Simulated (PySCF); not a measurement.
H$_{3}$BClF$_{2}$N (SMILES FB(F)Cl.N), singlet, geometry from GFN2-xTB; PySCF with LC-WPBE/6-31G, TDDFT.

Here is a job for PySCF.
```python
from pyscf import gto, scf, dft, tdscf

mol = gto.M(
    atom='''
B     0.22600591    0.21040067    0.20681050
F     0.35233987    1.54360372    0.02260984
F     0.72285462   -0.20334995    1.39398515
Cl   -1.41188679   -0.46823370   -0.21518980
N     1.26048615   -0.47541875   -0.94587341
H     1.25023407   -1.48661111   -0.82833402
H     2.20069894   -0.10981192   -0.80199388
H     0.92095964   -0.22996029   -1.87373899
''',
    basis='6-31g',
    verbose=4,
)

mf = dft.RKS(mol)
mf.xc = 'lc_wpbe'
mf.kernel()
td = mf.TDDFT()
td.nstates = 5
td.kernel()
td.analyze()
```

**Question.** What does PySCF print? Leave out banner, timings and long lists.

**Answer.** 
```
PySCF version 2.14.0

[INPUT] verbose = 4
[INPUT] num. atoms = 8
[INPUT] num. electrons = 50
[INPUT] charge = 0
[INPUT] spin (= nelec alpha-beta = 2S) = 0
[INPUT] symmetry False subgroup None
[INPUT] Mole.unit = angstrom
[INPUT] Symbol           X                Y                Z      unit          X                Y                Z       unit  Magmom
[...]
nuclear repulsion = 234.697702612229
number of shells = 33
number of NR pGTOs = 146
number of NR cGTOs = 55
basis = 6-31g
ecp = {}

******** <class 'pyscf.dft.rks.RKS'> ********
method = RKS
initial guess = minao
damping factor = 0
level_shift factor = 0
DIIS = <class 'pyscf.scf.diis.CDIIS'>
diis_start_cycle = 1
diis_space = 8
diis_damp = 0
SCF conv_tol = 1e-09
SCF conv_tol_grad = None
SCF max_cycles = 50
direct_scf = True
direct_scf_tol = 1e-13
XC library pyscf.dft.libxc version 7.1.2
    S. Lehtola, C. Steigemann, M. J. T. Oliveira, and M. A. L. Marques,  SoftwareX 7, 1–5 (2018)
XC functionals = lc_wpbe
    O. A. Vydrov and G. E. Scuseria,  J. Chem. Phys. 125, 234109 (2006)
radial grids:
    Treutler-Ahlrichs [JCP 102, 346 (1995); DOI:10.1063/1.469408] (M4) radial grids

becke partition: Becke, JCP 88, 2547 (1988); DOI:10.1063/1.454033
pruning grids: <function nwchem_prune>
grids dens level: 3
symmetrized grids: False
atomic radii adjust function: <function treutler_atomic_radii_adjust>
small_rho_cutoff = 0
Set gradient conv threshold to 3.16228e-05
Initial guess from minao.
tot grids = 104776
init E= -741.631971271053
[...]
cycle= 1 E= -740.954428449947  delta_E= 0.678  |g|= 0.794  |ddm|= 2.45
[...]
cycle= 2 E= -740.998306683679  delta_E= -0.0439  |g|= 0.788  |ddm|= 1.32
[...]
cycle= 3 E= -741.092225981671  delta_E= -0.0939  |g|= 0.0467  |ddm|=  0.5
[...]
cycle= 4 E= -741.092831567152  delta_E= -0.000606  |g|= 0.0187  |ddm|= 0.0816
[...]
cycle= 5 E= -741.09293203169  delta_E= -0.0001  |g|= 0.00232  |ddm|= 0.0291
[...]
cycle= 6 E= -741.092933517563  delta_E= -1.49e-06  |g|= 0.00127  |ddm|= 0.00427
[...]
cycle= 7 E= -741.092933960555  delta_E= -4.43e-07  |g|= 0.000155  |ddm|= 0.00123
[...]
cycle= 8 E= -741.092933972406  delta_E= -1.19e-08  |g|= 2.46e-05  |ddm|= 0.000459
[...]
cycle= 9 E= -741.09293397769  delta_E= -5.28e-09  |g|= 6.19e-06  |ddm|= 0.000101
[...]
cycle= 10 E= -741.092933977713  delta_E= -2.22e-11  |g|= 1.72e-06  |ddm|= 2.38e-05
[...]
Extra cycle  E= -741.092933977714  delta_E= -1.36e-12  |g|= 1.69e-06  |ddm|= 2.95e-06
converged SCF energy = -741.092933977714

******** <class 'pyscf.tdscf.rks.TDDFT'> for <class 'pyscf.dft.rks.RKS'> ********
nstates = 5 singlet
deg_eia_thresh = 1.000e-03
wfnsym = None
conv_tol = 1e-05
eigh lindep = 1e-12
eigh level_shift = 0
eigh max_cycle = 100

Excitation energies (eV)
[ 9.9294048   9.97392831 10.48039273 11.04503608 11.14826624]

** Singlet excitation energies and oscillator strengths **
Excited State   1:      9.92940 eV    124.87 nm  f=0.0667
      21 -> 26        0.13073
      23 -> 26       -0.20940
      24 -> 26        0.64343
      24 -> 27        0.10204
Excited State   2:      9.97393 eV    124.31 nm  f=0.0043
      25 -> 26       -0.69273
Excited State   3:     10.48039 eV    118.30 nm  f=0.0224
      21 -> 26        0.21965
      23 -> 26       -0.61055
      24 -> 26       -0.24126
Excited State   4:     11.04504 eV    112.25 nm  f=0.0007
      25 -> 27        0.31582
      25 -> 29        0.62558
Excited State   5:     11.14827 eV    111.21 nm  f=0.0087
      24 -> 27       -0.33943
      24 -> 29       -0.61066

** Transition electric dipole moments (AU) **
state          X           Y           Z        Dip. S.      Osc.
  1         0.3830     -0.1640     -0.3174      0.2743      0.0667
  2        -0.0144      0.0987     -0.0877      0.0176      0.0043
  3         0.2653     -0.0426     -0.1228      0.0873      0.0224
  4        -0.0143      0.0435     -0.0254      0.0027      0.0007
  5         0.1738     -0.0088     -0.0395      0.0318      0.0087

** Transition velocity dipole moments (imaginary part, AU) **
state          X           Y           Z        Dip. S.      Osc.
  1         0.1343     -0.0665     -0.1205      0.0370      0.0675
  2        -0.0037      0.0270     -0.0229      0.0013      0.0023
  3         0.1261     -0.0232     -0.0635      0.0205      0.0354
  4        -0.0122      0.0520     -0.0393      0.0044      0.0072
  5         0.0824     -0.0166     -0.0395      0.0086      0.0140

** Transition magnetic dipole moments (imaginary part, AU) **
state          X           Y           Z
  1        -0.0641      0.3268     -0.2427
  2        -0.0681      0.2377      0.2978
  3         0.0652     -0.3232      0.2536
  4         0.0587     -0.1289     -0.1554
  5         0.0343     -0.1946      0.1200
```
